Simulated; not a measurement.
`B[Se][GeH3]` + `C#C[SiH3]` → `C#C[SiH2][GeH3]` + `B[SeH]`  (formal exchange of groups at a Ge–Se bond)

Calculated with an electronic-structure code (gas phase, PBE0-D4/def2-TZVP geometries, no zero-point term in ΔE). CCSD(T)/CBS is the MP2 limit (def2-TZVPP, def2-QZVPP) plus CCSD(T) − MP2 in def2-TZVPP, frozen cores. DFT in def2-TZVPP. B3LYP here is the variant with VWN-RPA as its local correlation; programs differ in this. HSE06 is defined as in plane-wave codes. For Ge, Se outer-core shells are correlated without core-valence functions, which leaves a few kJ/mol of doubt a bond. Scalar relativity is left out up to krypton.

```csv
level,ΔE (kJ/mol),difference from CCSD(T)/CBS
LDA (SPW92),22.6,-13.4
revPBE-D4,28.7,-7.3
BLYP-D4,33.3,-2.7
r2SCAN-D4,32.1,-3.9
B97M-V,29.3,-6.7
PBE0-D4,30.5,-5.5
B3LYP-D4,35.2,-0.8
r2SCANh-D4,32.9,-3.1
r2SCAN0-D4,34.3,-1.7
HSE06-D4,30.7,-5.3
CAM-B3LYP-D4,34.4,-1.6
ωB97X-V,34.9,-1.1
ωB97M-V,36.5,0.5
B2PLYP,37.8,1.8
PBE-QIDH,36.6,0.6
PBE,27.1,-8.9
revPBE,27.9,-8.1
BLYP,32.7,-3.3
r2SCAN,32.3,-3.7
B3LYP,34.9,-1.1
r2SCANh,33.2,-2.8
r2SCAN0,34.5,-1.5
HSE06,30.8,-5.2
BHLYP,39.6,3.6
CAM-B3LYP,34.6,-1.4
LC-ωPBE,30.5,-5.5
HF/def2-SVP,44.4,8.4
MP2/def2-SVP,40.1,4.1
CCSD/def2-SVP,34.7,-1.3
CCSD(T)/def2-SVP,34.2,-1.8
HF/def2-TZVPP,48.8,12.8
MP2/def2-TZVPP,42.0,6.0
SCS-MP2/def2-TZVPP,43.0,7.0
CCSD/def2-TZVPP,36.3,0.3
CCSD(T)/def2-TZVPP,35.7,-0.3
HF/def2-QZVPP,48.7,12.7
MP2/def2-QZVPP,42.1,6.1
HF/CBS(def2),48.7,12.7
MP2/CBS(def2),42.2,6.2
CCSD/CBS(def2),36.5,0.5
CCSD(T)/CBS,36.0,0
```

Largest T1 diagnostic among the species: 0.013.

In def2-TZVPP, CCSD(T) changes the Hartree–Fock value by −13.1 kJ/mol (the triples alone add −0.6 kJ/mol) and MP2 changes it by −6.8 kJ/mol. From BLYP to BHLYP (50 % exact exchange), in def2-TZVPP and without D4, ΔE moves by +6.9 kJ/mol.

CCSD(T)/CBS has its own doubt, a few kJ/mol and more with outer-core shells, so smaller differences from it don't rank the levels.

Wall-clock times of runs on species here (5 to 10 atoms): revPBE-D4/def2-TZVPP single point (4 runs), 0.75 to 1.9 s each on 2 to 4 threads; LC-wPBE/def2-TZVPP single point (2 runs), 1.9 to 2.4 s each on 4 threads; B97M-V/def2-TZVPP single point (4 runs), 2.4 to 7.5 s each on 2 to 4 threads; CCSD(T)/def2-QZVPP single point, 3.2 min on 2 threads. The processor was Arm Neoverse V2 (where recorded). Some hosts were shared with other jobs. The program was a development build.
